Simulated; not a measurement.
The gradient vanishes at this geometry of [InFCl3]−.

```xyz
5

In     0.0000    -0.0592     0.0000
Cl     2.4393    -0.1223     0.0000
Cl     0.0000     2.3795     0.0000
Cl    -2.4393    -0.1223     0.0000
F      0.0000    -2.0756     0.0000
```
Charge -1, spin multiplicity 1.

### Question
Is this stationary point a minimum or a saddle point for PBE-D3(BJ)/def2-TZVPD with def2 ECPs, restricted? Give the evidence from the Hessian.

### Answer
First-order saddle, 79i cm⁻¹. Vibrational wavenumbers (cm⁻¹): 79i, 123, 125, 133, 186, 225, 287, 306, 488. The lowest imaginary mode moves mainly F5, Cl2, Cl4. Stepping along it and relaxing lowers the energy by 97.6 kJ/mol: the bonds are kept, in a shape that is tetrahedral (that point against this one: Cl–In 2.40 against 2.44 Å; sorted bond angles differing by up to 72°), and the point group is then C3v (minimum). The finite-difference Hessian keeps the D3 coordination weights fixed.
